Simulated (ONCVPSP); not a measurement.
## Scattering properties, ONCV potential for copper (Cu)

```json
{
  "Element": "Cu (Z = 29)",
  "Generator": "ONCVPSP 4.0.1",
  "Type": "optimised norm-conserving Vanderbilt (ONCV)",
  "Functional": "LDA (Perdew-Zunger)",
  "Relativity": "scalar-relativistic",
  "Frozen core": "[Ne] 3s2",
  "Valence charge": "17",
  "Reference configuration": "3p6 3d10 4s1",
  "Partial waves": "4s: rc 2.25 bohr, ncon 4, nbas 8, qcut 2.4 1/bohr, 2 projectors, debl 2.8 Ha; 3p: rc 0.80 bohr, ncon 3, nbas 7, qcut 11.6 1/bohr, 3 projectors, debl 2.5 Ha; 3d: rc 0.90 bohr, ncon 4, nbas 9, qcut 21.2 1/bohr, 1 projector",
  "Local potential": "polynomial inside 0.50 bohr (lpopt 5, dvloc0 0 Ha)",
  "Core correction": "Teter function, fcfact 4, rcfact 1.3"
}
```

In the p channel the program set the typed energies aside and used -2.647, 0.250, 2.750 Ha.

The phase is arctan(r·R′/R) of the radial function R(r), unwrapped; energies in Ha, scanned from -4 to 5 Ha. A pole is an energy at which the radial function vanishes at the test radius. The pseudo phase is shifted by a multiple of π to meet the all-electron one at the reference energy, and phase errors are pseudo minus all-electron; the curves can meet again beyond the range given. Levels narrower than the energy grid can be missing from the lists of poles.

Question: For each channel, where are the poles, and over which energies does the pseudopotential scatter like the atom?

Answer:

```
channel  radius (bohr)  reference energy (Ha)  poles, all-electron  poles, pseudo  unbroken range about the reference energy with phases within 0.05 rad  phase error 1 Ha above the reference energy (rad)
      s           2.29                  -0.18                 1.10     1.09, 3.90                                                              below 3.1                                             -0.001
      p           0.81                  -2.65                 3.28           3.28                                                        the whole range                                             +0.000
      d           0.91                  -0.20                 2.88           2.92                                                        the whole range                                             +0.001
```

Note: ghosts flagged at negative energy: s at -391.4 eV; GHOST(+) flagged for s at 105.8 eV. A true bound ghost makes a file unfit for plane-wave use.

Phases in the p channel:

| E (Ha) | all-electron | pseudo |
| --- | --- | --- |
| -3.98 | -0.763 | -0.763 |
| -3.74 | -0.838 | -0.838 |
| -3.50 | -0.906 | -0.906 |
| -3.26 | -0.966 | -0.966 |
| -3.02 | -1.021 | -1.021 |
| -2.78 | -1.070 | -1.070 |
| -2.54 | -1.114 | -1.114 |
| -2.30 | -1.154 | -1.154 |
| -2.06 | -1.190 | -1.190 |
| -1.82 | -1.223 | -1.223 |
| -1.58 | -1.253 | -1.253 |
| -1.34 | -1.281 | -1.281 |
| -1.10 | -1.306 | -1.306 |
| -0.86 | -1.329 | -1.329 |
| -0.62 | -1.351 | -1.351 |
| -0.38 | -1.371 | -1.371 |
| -0.14 | -1.390 | -1.390 |
| 0.10 | -1.407 | -1.407 |
| 0.34 | -1.424 | -1.424 |
| 0.58 | -1.439 | -1.439 |
| 0.82 | -1.454 | -1.454 |
| 1.06 | -1.468 | -1.468 |
| 1.30 | -1.481 | -1.481 |
| 1.54 | -1.493 | -1.493 |
| 1.78 | -1.505 | -1.505 |
| 2.02 | -1.517 | -1.517 |
| 2.26 | -1.528 | -1.528 |
| 2.50 | -1.538 | -1.538 |
| 2.74 | -1.549 | -1.549 |
| 2.98 | -1.559 | -1.559 |
| 3.22 | -1.568 | -1.568 |
| 3.46 | -1.578 | -1.578 |
| 3.70 | -1.587 | -1.587 |
| 3.94 | -1.596 | -1.596 |
| 4.18 | -1.605 | -1.605 |
| 4.42 | -1.613 | -1.613 |
| 4.66 | -1.622 | -1.622 |
| 4.90 | -1.631 | -1.631 |

Run time: the ONCVPSP run behind this took 2.8 s on one thread (processor not recorded). Launch command: `oncvpsp.x < Cu.dat > Cu.out`.
